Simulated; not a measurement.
Reactions of AlBrFHS (`[F][Al]([SH])[Br]`).

Computed with an electronic-structure code on PBE0-D4/def2-TZVP structures; ΔE is electronic, products minus reactants. CBS: MP2 limit from def2 TZ/QZ plus the TZ coupled-cluster correction, frozen cores. This one scheme is used for every species. DFT in def2-TZVPP. Elements past krypton have def2 core potentials. For Br, Cd, Ga outer-core shells are correlated without core-valence functions, which leaves a few kJ/mol of doubt a bond. Scalar relativity is left out up to krypton. One conformer a species, not always the lowest.

```json
{"reaction": "`[F][Al]([SH])[Br]` + `N[Si](F)(F)F` → `[NH2][Al]([F])[SH]` + `F[Si](F)(F)Br`", "MP2/CBS(def2) (eV)": "0.60", "ωB97M-V (eV)": "0.60", "r2SCAN-D4 (eV)": "0.59", "ωB97X-V (eV)": "0.60"}
{"reaction": "`[F][Al]([SH])[Br]` + `FCCl` → `[F][Al]([F])[SH]` + `ClCBr`", "MP2/CBS(def2) (eV)": "-0.49", "ωB97M-V (eV)": "-0.32", "r2SCAN-D4 (eV)": "-0.30", "ωB97X-V (eV)": "-0.30"}
{"reaction": "`[F][Al]([SH])[Br]` + `N=CF` → `[F][AlH][Br]` + `N=C(F)S`", "MP2/CBS(def2) (eV)": "1.58", "ωB97M-V (eV)": "1.51", "r2SCAN-D4 (eV)": "1.47", "ωB97X-V (eV)": "1.49"}
{"reaction": "`[F][Al]([SH])[Br]` + `CC[SiH2]CS` → `C[CH2][Al]([F])[Br]` + `SC[SiH2]S`", "MP2/CBS(def2) (eV)": "0.46", "ωB97M-V (eV)": "0.45", "r2SCAN-D4 (eV)": "0.46", "ωB97X-V (eV)": "0.46"}
{"reaction": "`[F][Al]([SH])[Br]` + `BCO[SiH3]` → `BC[O][Al]([F])[SH]` + `[SiH3]Br`", "MP2/CBS(def2) (eV)": "0.24", "ωB97M-V (eV)": "0.22", "r2SCAN-D4 (eV)": "0.21", "ωB97X-V (eV)": "0.22"}
{"reaction": "`[F][Al]([SH])[Br]` + `C[O][Ga]([OH])[Cl]` → `[F][Al]([SH])[Cl]` + `C[O][Ga]([OH])[Br]`", "MP2/CBS(def2) (eV)": "-0.12", "ωB97M-V (eV)": "-0.13", "r2SCAN-D4 (eV)": "-0.13", "ωB97X-V (eV)": "-0.13"}
{"reaction": "`[F][Al]([SH])[Br]` + `FCN[SiH2]Cl` → `[SH][Al]([Cl])[Br]` + `FCN[SiH2]F`", "MP2/CBS(def2) (eV)": "-0.26", "ωB97M-V (eV)": "-0.27", "r2SCAN-D4 (eV)": "-0.26", "ωB97X-V (eV)": "-0.26"}
{"reaction": "`[F][Al]([SH])[Br]` + `[NH2][Cd][F]` → `[NH2][Al]([F])[Br]` + `[F][Cd][SH]`", "MP2/CBS(def2) (eV)": "-0.85", "ωB97M-V (eV)": "-0.89", "r2SCAN-D4 (eV)": "-0.84", "ωB97X-V (eV)": "-0.87"}
{"reaction": "`[F][Al]([SH])[Br]` + `OC(F)[SiH3]` → `[SH][AlH][Br]` + `OC(F)(F)[SiH3]`", "MP2/CBS(def2) (eV)": "2.20", "ωB97M-V (eV)": "1.95", "r2SCAN-D4 (eV)": "1.96", "ωB97X-V (eV)": "1.92"}
```

Give the CCSD(T)/CBS values in the same order. (Best estimate.)

Computed: 0.61, -0.41, 1.57, 0.47, 0.24, -0.12, -0.27, -0.87, 2.10 eV.

Largest T1 diagnostic: 0.016, for `[NH2][Cd][F]`.

Wall times of runs on species here (4 to 15 atoms): PBE0-D4/def2-TZVPP single point (28 runs), 0.6 to 30 s each on 2 to 4 threads, plus one NVIDIA H100 GPU for one of the runs; wB97X-V/def2-TZVPP single point (28 runs), 1.5 to 25 s each on 2 to 4 threads, plus one NVIDIA H100 GPU for one of the runs; PBE0-D4/def2-TZVP relaxation (27 runs), 4.5 s to 6.1 min each on 2 to 4 threads, plus one NVIDIA H100 GPU for 3 of the runs; PBE0-D4/def2-TZVP vibrational analysis (22 runs), 9.5 s to 9.2 min each on 2 to 4 threads, plus one NVIDIA H100 GPU for one of the runs. They ran on various AMD EPYC, Arm Neoverse and Intel Xeon processors (where recorded). Some hosts and some GPUs were shared with other jobs. The program was a development build.
